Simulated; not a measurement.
Reactions of `C[SiH](N)[GaH2]`.

Gas-phase electronic energies from the program, PBE0-D4/def2-TZVP geometries. CCSD(T)/CBS is the MP2 limit (def2-TZVPP, def2-QZVPP) plus CCSD(T) − MP2 in def2-TZVPP, frozen cores. This one scheme is used for every species. DFT in def2-TZVPP. B3LYP here is the variant with VWN-RPA as its local correlation; programs differ in this. For Ga, Ge outer-core shells are correlated without core-valence functions, which leaves a few kJ/mol of doubt a bond. Scalar relativity is left out up to krypton. Each species was taken in one conformer, which may not be the lowest. Close contacts that the SMILES don't draw, and that count in the energies: Ga···S 2.53 Å in `S[PH][GaH2]`.

| reaction | B3LYP-D4 (kJ/mol) | ωB97M-V (kJ/mol) | CCSD(T)/CBS(def2) (kJ/mol) |
| --- | --- | --- | --- |
| `C[SiH](N)[GaH2]` + `PS` → `S[PH][GaH2]` + `C[SiH2]N` | -50 | -55 | -60 |
| `C[SiH](N)[GaH2]` + `C=C[Si](N)(O)Cl` → `C=C[Si](N)(Cl)OC` + `N[SiH2][GaH2]` | 88 | 94 | 96 |
| `C[SiH](N)[GaH2]` + `[CH3][AlH2]` → `[AlH2][CH2][GaH2]` + `C[SiH2]N` | -2 | -7 | -12 |
| `C[SiH](N)[GaH2]` + `[NH2][Al]([OH])[SiH3]` → `C[O][Al]([NH2])[SiH3]` + `N[SiH2][GaH2]` | 95 | 101 | 105 |
| `C[SiH](N)[GaH2]` + `O[SiH3]` → `[SiH3][O][GaH2]` + `C[SiH2]N` | -79 | -80 | -80 |
| `C[SiH](N)[GaH2]` + `CNC` → `C[N](C)[GaH2]` + `C[SiH2]N` | -49 | -49 | -55 |
| `C[SiH](N)[GaH2]` + `[F][GeH3]` → `[F][GeH2][GaH2]` + `C[SiH2]N` | -27 | -28 | -26 |

Largest T1 diagnostic: 0.015, for `C[N](C)[GaH2]`.

Wall times of runs on species here (5 to 15 atoms): PBE0-D4/def2-TZVPP single point (17 runs), 1 to 7 s each on 2 to 4 threads, plus one NVIDIA H100 GPU for 2 of the runs; PBE0-D4/def2-TZVP vibrational analysis (14 runs), 20 s to 2.8 min each on 2 to 4 threads. They ran on various AMD EPYC, Arm Neoverse and Intel Xeon processors (where recorded). Some hosts and some GPUs were shared, so the times are rough. The program was a development build.
